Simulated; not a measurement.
Nudged elastic band run: Cl₂H₆Si₂

input.yaml

```yaml
crystal:
  periodic: [false, false, false]
  atoms:
    - { symbol: Si, position_ang: [0.213443, 0.04785, 0.212373] }
    - { symbol: Si, position_ang: [0.514274, -0.005321, 2.545665] }
    - { symbol: H, position_ang: [-0.815002, -0.038183, 3.215784] }
    - { symbol: H, position_ang: [1.303156, -1.218647, 2.915941] }
    - { symbol: H, position_ang: [1.264963, 1.215439, 2.9617] }
    - { symbol: H, position_ang: [1.503973, 0.194955, -0.516465] }
    - { symbol: Cl, position_ang: [-0.9397, 1.756574, -0.25474] }
    - { symbol: H, position_ang: [-0.513042, -1.137301, -0.317721] }
    - { symbol: Cl, position_ang: [-3.596608, -0.262996, 1.33967] }
    - { symbol: H, position_ang: [-2.947056, 0.67713, 0.728091] }
basis:
  gaussian: { orbitals: def2-SVP }
hamiltonian:
  xc: b3lyp
neb:
  order_check: false
  images: 5
  f_tol: 0.05
  max_iterations: 60
  final_atoms:
    - { symbol: Si, position_ang: [-0.86769816, 0.34647212, -0.7483332] }
    - { symbol: Si, position_ang: [0.16273337, -0.1550099, 3.40770386] }
    - { symbol: H, position_ang: [-0.03648954, -0.75240579, 4.75783029] }
    - { symbol: H, position_ang: [1.06149691, -1.03075122, 2.60228925] }
    - { symbol: H, position_ang: [0.77703281, 1.1962056, 3.53830503] }
    - { symbol: H, position_ang: [0.08080007, 1.17755895, 0.02735112] }
    - { symbol: Cl, position_ang: [-0.55208922, 0.70461347, -2.76020555] }
    - { symbol: H, position_ang: [-0.69001179, -1.1008517, -0.49451829] }
    - { symbol: Cl, position_ang: [-2.79429909, 0.87757295, -0.2169642] }
    - { symbol: H, position_ang: [-1.15307437, -0.03390447, 2.71683967] }
  initial_path:
    images:
      - { positions_ang: [[0.213443, 0.04785, 0.212373], [0.514274, -0.005321, 2.545665], [-0.815002, -0.038183, 3.215784], [1.303156, -1.218647, 2.915941], [1.264963, 1.215439, 2.9617], [1.503973, 0.194955, -0.516465], [-0.9397, 1.756574, -0.25474], [-0.513042, -1.137301, -0.317721], [-3.596608, -0.262996, 1.33967], [-2.947056, 0.67713, 0.728091]] }
      - { positions_ang: [[0.11054477, 0.0393864, 0.1322824], [0.37566909, -0.00493839, 2.54199401], [-0.93221447, -0.17402338, 3.1820269], [1.25615959, -1.11952027, 2.92180357], [0.97999607, 1.25672565, 2.97909215], [1.41619992, 0.14957503, -0.54968315], [-1.02209582, 1.75256504, -0.38277437], [-0.60582218, -1.15125832, -0.37027333], [-3.16686415, -0.04812868, 1.19694076], [-2.42317181, 0.52911692, 1.17888905]] }
      - { positions_ang: [[0.00764653, 0.03092281, 0.0521918], [0.23706418, -0.00455578, 2.53832302], [-1.04942694, -0.30986376, 3.14826981], [1.20916318, -1.02039355, 2.92766615], [0.69502914, 1.2980123, 2.99648431], [1.32842684, 0.10419506, -0.5829013], [-1.10449165, 1.74855607, -0.51080875], [-0.69860237, -1.16521565, -0.42282566], [-2.73712031, 0.16673864, 1.05421152], [-1.89928762, 0.38110384, 1.6296871]] }
      - { positions_ang: [[-0.0952517, 0.02245921, -0.0278988], [0.09845928, -0.00417317, 2.53465203], [-1.16663941, -0.44570413, 3.11451271], [1.16216677, -0.92126682, 2.93352872], [0.41006221, 1.33929895, 3.01387646], [1.24065376, 0.0588151, -0.61611945], [-1.18688747, 1.74454711, -0.63884312], [-0.79138255, -1.17917297, -0.47537798], [-2.30737646, 0.38160596, 0.91148228], [-1.37540343, 0.23309077, 2.08048515]] }
      - { positions_ang: [[-0.35273385, 0.13046352, -0.2680436], [0.11988397, -0.05445208, 2.82566931], [-0.78992279, -0.54793802, 3.66228524], [1.12861015, -0.95776162, 2.82311556], [0.53238574, 1.29160117, 3.18868598], [0.85403586, 0.43172971, -0.40162926], [-0.97528805, 1.39790256, -1.34596393], [-0.7575923, -1.15306588, -0.48175808], [-2.469684, 0.54692829, 0.53533345], [-1.30129374, 0.14409235, 2.29260333]] }
      - { positions_ang: [[-0.61021601, 0.23846782, -0.5081884], [0.14130867, -0.10473099, 3.11668658], [-0.41320616, -0.65017191, 4.21005777], [1.09505353, -0.99425642, 2.71270241], [0.65470928, 1.24390339, 3.36349551], [0.46741797, 0.80464433, -0.18713907], [-0.76368863, 1.05125802, -2.05308474], [-0.72380204, -1.12695879, -0.48813818], [-2.63199154, 0.71225062, 0.15918463], [-1.22718406, 0.05509394, 2.5047215]] }
      - { positions_ang: [[-0.86769816, 0.34647212, -0.7483332], [0.16273337, -0.1550099, 3.40770386], [-0.03648954, -0.75240579, 4.75783029], [1.06149691, -1.03075122, 2.60228925], [0.77703281, 1.1962056, 3.53830503], [0.08080007, 1.17755895, 0.02735112], [-0.55208922, 0.70461347, -2.76020555], [-0.69001179, -1.1008517, -0.49451829], [-2.79429909, 0.87757295, -0.2169642], [-1.15307437, -0.03390447, 2.71683967]] }
```

Launched with:

```bash
$ dft run input.yaml --threads 2 --pin off --max-ram 3072MiB --backend cpu --events-out ev --progress --plain --runs-dir out
```

Output, in part (warnings, iteration lines, the closing report on the highest movable image, with atoms numbered from 0):

```
NEB end point (image 0): max|allowed force component| = 1.582e-2 eV/Å (the criterion of neb.relax_end_points is 1.000e-2)
NEB end point (image 6): max|allowed force component| = 1.567e-2 eV/Å (the criterion of neb.relax_end_points is 1.000e-2)
NEB iter   1: max|band force component| = 2.741e1 eV/Å  barrier→ = 6.6277 eV  barrier← = 7.5003 eV  Δτ_max = 0.2000 Å  (164 SCF iters)
NEB iter   2: max|band force component| = 6.687e0 eV/Å  barrier→ = 3.5438 eV  barrier← = 4.4164 eV  Δτ_max = 0.2000 Å  (137 SCF iters)
NEB iter   3: max|band force component| = 3.047e0 eV/Å  barrier→ = 2.6787 eV  barrier← = 3.5513 eV  Δτ_max = 0.2000 Å  (130 SCF iters)
NEB iter   4: max|band force component| = 1.691e0 eV/Å  barrier→ = 2.5555 eV  barrier← = 3.4281 eV  Δτ_max = 0.1956 Å  (125 SCF iters)
NEB iter   5: max|band force component| = 1.282e0 eV/Å  barrier→ = 2.8767 eV  barrier← = 3.7492 eV  Δτ_max = 0.1792 Å  (123 SCF iters)
NEB iter   6: max|band force component| = 1.035e0 eV/Å  barrier→ = 2.9532 eV  barrier← = 3.8258 eV  Δτ_max = 0.2000 Å  (123 SCF iters)
NEB iter   7: max|band force component| = 1.200e0 eV/Å  barrier→ = 3.1935 eV  barrier← = 4.0661 eV  Δτ_max = 0.0998 Å  (121 SCF iters)
NEB iter   8: max|band force component| = 1.685e0 eV/Å  barrier→ = 3.1192 eV  barrier← = 3.9918 eV  Δτ_max = 0.0508 Å  (129 SCF iters)
NEB iter   9: max|band force component| = 2.170e0 eV/Å  barrier→ = 2.8783 eV  barrier← = 3.7508 eV  Δτ_max = 0.0502 Å  (117 SCF iters)
NEB iter  10: max|band force component| = 2.324e0 eV/Å  barrier→ = 2.6207 eV  barrier← = 3.4933 eV  Δτ_max = 0.1013 Å  (123 SCF iters)
NEB iter  11: max|band force component| = 2.081e0 eV/Å  barrier→ = 2.0202 eV  barrier← = 2.8927 eV  Δτ_max = 0.2000 Å  (114 SCF iters)
NEB iter  12: max|band force component| = 2.827e0 eV/Å  barrier→ = 1.4604 eV  barrier← = 2.3330 eV  Δτ_max = 0.1004 Å  (115 SCF iters)
NEB iter  13: max|band force component| = 8.680e-1 eV/Å  barrier→ = 1.1226 eV  barrier← = 1.9951 eV  Δτ_max = 0.2000 Å  (122 SCF iters)
NEB iter  14: max|band force component| = 5.766e-1 eV/Å  barrier→ = 1.2594 eV  barrier← = 2.1319 eV  Δτ_max = 0.2000 Å  (120 SCF iters)
NEB iter  15: max|band force component| = 8.399e-1 eV/Å  barrier→ = 1.0294 eV  barrier← = 1.9020 eV  CI = image 2  Δτ_max = 0.2000 Å  (123 SCF iters)
NEB iter  16: max|band force component| = 1.141e0 eV/Å  barrier→ = 1.1537 eV  barrier← = 2.0262 eV  CI = image 2  Δτ_max = 0.1990 Å  (122 SCF iters)
NEB iter  17: max|band force component| = 1.346e0 eV/Å  barrier→ = 1.5491 eV  barrier← = 2.4217 eV  CI = image 2  Δτ_max = 0.2000 Å  (112 SCF iters)
NEB iter  18: max|band force component| = 1.254e0 eV/Å  barrier→ = 1.8208 eV  barrier← = 2.6934 eV  CI = image 2  Δτ_max = 0.2000 Å  (127 SCF iters)
NEB iter  19: max|band force component| = 1.159e0 eV/Å  barrier→ = 2.0742 eV  barrier← = 2.9467 eV  CI = image 2  Δτ_max = 0.2000 Å  (132 SCF iters)
NEB iter  20: max|band force component| = 1.466e0 eV/Å  barrier→ = 2.2575 eV  barrier← = 3.1300 eV  CI = image 2  Δτ_max = 0.1004 Å  (131 SCF iters)
NEB iter  21: max|band force component| = 6.092e-1 eV/Å  barrier→ = 2.0808 eV  barrier← = 2.9533 eV  CI = image 2  Δτ_max = 0.1389 Å  (127 SCF iters)
NEB iter  22: max|band force component| = 3.119e-1 eV/Å  barrier→ = 2.0521 eV  barrier← = 2.9247 eV  CI = image 2  Δτ_max = 0.0685 Å  (120 SCF iters)
NEB iter  23: max|band force component| = 1.997e-1 eV/Å  barrier→ = 2.0425 eV  barrier← = 2.9151 eV  CI = image 2  Δτ_max = 0.1504 Å  (112 SCF iters)
NEB iter  24: max|band force component| = 2.761e-1 eV/Å  barrier→ = 2.0259 eV  barrier← = 2.8985 eV  CI = image 2  Δτ_max = 0.0755 Å  (112 SCF iters)
NEB iter  25: max|band force component| = 1.636e-1 eV/Å  barrier→ = 2.0126 eV  barrier← = 2.8852 eV  CI = image 2  Δτ_max = 0.0757 Å  (113 SCF iters)
NEB iter  26: max|band force component| = 1.629e-1 eV/Å  barrier→ = 2.0024 eV  barrier← = 2.8750 eV  CI = image 2  Δτ_max = 0.0751 Å  (116 SCF iters)
NEB iter  27: max|band force component| = 1.693e-1 eV/Å  barrier→ = 1.9947 eV  barrier← = 2.8673 eV  CI = image 2  Δτ_max = 0.0377 Å  (107 SCF iters)
NEB iter  28: max|band force component| = 1.571e-1 eV/Å  barrier→ = 1.9919 eV  barrier← = 2.8645 eV  CI = image 2  Δτ_max = 0.0377 Å  (107 SCF iters)
NEB iter  29: max|band force component| = 9.603e-2 eV/Å  barrier→ = 1.9898 eV  barrier← = 2.8624 eV  CI = image 2  Δτ_max = 0.0377 Å  (114 SCF iters)
NEB iter  30: max|band force component| = 9.866e-2 eV/Å  barrier→ = 1.9883 eV  barrier← = 2.8609 eV  CI = image 2  Δτ_max = 0.0747 Å  (121 SCF iters)
NEB iter  31: max|band force component| = 1.095e-1 eV/Å  barrier→ = 1.9875 eV  barrier← = 2.8601 eV  CI = image 2  Δτ_max = 0.0746 Å  (120 SCF iters)
NEB iter  32: max|band force component| = 6.965e-2 eV/Å  barrier→ = 1.9873 eV  barrier← = 2.8599 eV  CI = image 2  Δτ_max = 0.0744 Å  (114 SCF iters)
NEB iter  33: max|band force component| = 5.439e-2 eV/Å  barrier→ = 1.9871 eV  barrier← = 2.8597 eV  CI = image 2  Δτ_max = 0.0747 Å  (112 SCF iters)
NEB iter  34: max|band force component| = 4.968e-2 eV/Å  barrier→ = 1.9871 eV  barrier← = 2.8596 eV  CI = image 2  Δτ_max = 0.0000 Å  (230 SCF iters)
Total energy: -40886.61861152 eV, -1502.5555200280 hartree
Atom 0 at    -0.412106     0.145202     0.062747 Å, force     0.014592     0.003976    -0.009616 eV/Å
Atom 1 at     0.088451     0.020316     2.632723 Å, force    -0.010497     0.000096     0.002002 eV/Å
Atom 2 at    -0.844837    -0.084302     3.786753 Å, force     0.002120    -0.000794    -0.003983 eV/Å
Atom 3 at     0.950605    -1.185821     2.520066 Å, force     0.001491    -0.000926    -0.000671 eV/Å
Atom 4 at     0.877451     1.277978     2.676413 Å, force    -0.000195    -0.000976     0.000164 eV/Å
Atom 5 at     1.084243     0.202360     0.181329 Å, force    -0.006996     0.001516     0.001251 eV/Å
Atom 6 at    -0.822794     1.970983    -0.798913 Å, force     0.000653    -0.003954    -0.000909 eV/Å
Atom 7 at    -0.729735    -1.097198    -0.666952 Å, force    -0.001671     0.001181     0.002910 eV/Å
Atom 8 at    -2.904199    -0.049030     0.893279 Å, force    -0.011798    -0.000531     0.001988 eV/Å
Atom 9 at    -1.298678     0.029011     1.542854 Å, force     0.012301     0.000411     0.006863 eV/Å
Dipole moment:     0.723004    -0.142060     0.289355 e Å
```

It converged. A structure lower than the last end lies on the path between it and the top, so the climb from that side starts below the end, which may itself be a saddle point or a shallow side well. Neighbouring images differ by up to 2.6 eV, so the band resolves the path poorly. A vibrational analysis at the climbing image gives one clearly imaginary mode, 937i cm⁻¹: a first-order saddle point. The orbitals stay closed-shell, which can raise the energy where a bond breaks towards radicals; this wasn't checked here.

Final band (atoms are numbered from 1 in the order of the input):

| image | path coordinate (Å) | energy (eV) | Si1–Si2 (Å) | Cl9–H10 (Å) | Si1–Cl9 (Å) |
| --- | --- | --- | --- | --- | --- |
| 0 | 0.00 | 0.00 | 2.35 | 1.30 | 3.99 |
| 1 | 1.62 | 0.26 | 2.37 | 1.29 | 3.56 |
| 2 | 3.24 | 1.99 | 2.62 | 1.73 | 2.63 |
| 3 | 5.29 | -0.59 | 3.75 | 2.46 | 2.08 |
| 4 | 7.33 | -0.87 | 4.64 | 3.35 | 2.07 |
| 5 | 9.37 | -0.88 | 5.17 | 3.39 | 2.07 |
| 6 | 11.41 | -0.87 | 4.31 | 3.48 | 2.07 |

The run took 11 min on 2 threads of Arm Neoverse N1, with other jobs on the host, peak memory 0.24 GiB.
